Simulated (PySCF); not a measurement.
# Computed data sheet: C2H10In2Se2 ((H2In-mu-SeMe)2)

(H2In-mu-SeMe)2, C₂H₁₀In₂Se₂.
Z-matrix (Å and degrees, PBE0-D3(BJ)/def2-SVP geometry), rows numbered from 1:
```
In
H   1  1.7285
H   1  1.7187  2  133.48
Se  1  2.7113  2  103.53  3  -130.30
C   4  1.9643  1   99.61  2   -15.70
In  4  2.7123  1   84.73  2  -113.45
H   6  1.7178  4  107.69  1  -102.08
H   6  1.7304  4  103.32  1   113.81
Se  1  2.7170  2  103.21  3   131.40
C   9  1.9659  1   97.13  2    16.79
H   5  1.0973  4  110.31  1     8.66
H   5  1.0973  4  107.51  1   128.34
H   5  1.0976  4  109.73  1  -112.48
H  10  1.0973  9  107.73  1  -147.09
H  10  1.0973  9  109.65  1   -27.74
H  10  1.0976  9  110.25  1    93.40
```

**PBE0-D3(BJ)/def2-SVP geometry optimisation, gas phase, def2 core potentials past Kr (PySCF)**

```
Rotational constants A, B, C : 0.544, 0.538, 0.320 GHz
```

From PBE0/def2-SVPD ground state, ΔSCF and vertical TDDFT (core frozen in the response) (PySCF):

```
Dipole moment                                          : 2.45 D
HOMO energy                                            : -7.03 eV
LUMO energy                                            : -0.82 eV
HOMO–LUMO gap                                          : 6.21 eV
Lowest singlet excitation                              : 5.15 eV (241 nm, f = 0.000)
Strongest line among the 10 lowest singlet transitions : S8/S9 at 5.92 eV (209 nm, f = 0.138 summed over these states)
Lowest triplet excitation (Tamm–Dancoff)               : 4.88 eV
Static isotropic polarisability                        : 162.7 au
Vertical ionisation energy                             : 8.60 eV
```

PBE0/pcSseg-1 (def2-TZVP on In) ground state and GIAO shieldings (PySCF):

```
Lowest Mulliken atomic charge                               : -0.40 e on Se4/Se9
Highest Mulliken atomic charge                              : +0.47 e on In1/In6
13C chemical shifts (computed TMS as zero) by class         : 18.4 (C5/C10) ppm
1H chemical shifts (computed TMS as zero) by class          : 5.60 (H2/H3/H7/H8), 2.35 (H11/H12/H13/H14/H15/H16) ppm
Isotropic shieldings of nuclei other than C and H, by class : 2041 (Se4/Se9) ppm
Mayer bond orders between heavy atoms                       : In1–Se4 0.55, In1–Se9 0.56, Se4–C5 1.00, Se4–In6 0.56, In6–Se9 0.55, Se9–C10 1.00
```

Monoisotopic mass (most abundant isotopes): 423.7190 u.

The dipole equals about 8.2 × 10⁻³⁰ C·m (1 D = 3.33564 × 10⁻³⁰ C·m). The rotational constants are those of a nearly oblate symmetric top. In wavenumbers S1 is 41600 cm⁻¹ (1 eV = 8065.54 cm⁻¹). The principal polarisabilities are 153.1, 166.9 and 168.3 au; their mean is the isotropic value.

Atoms past krypton carry effective core potentials; spin–orbit coupling is left out. Atoms bound to In and Se lack the heavy atom's spin–orbit term in their shielding, so their NMR values are less reliable. NMR classes are plain means over equivalent atoms (diastereotopic ones count apart unless rotation or inversion swaps them), as if these changed places fast; in this geometry the members of some classes differ.

For the TDDFT job (PBE0/def2-SVPD), on an Intel Xeon Platinum 8375C at 2.90 GHz with one thread, no GPU (shared host), this took 6.5 min (grids of density and orbitals included) and 1.5 GiB of memory at its peak.

One conformer stands for the species.
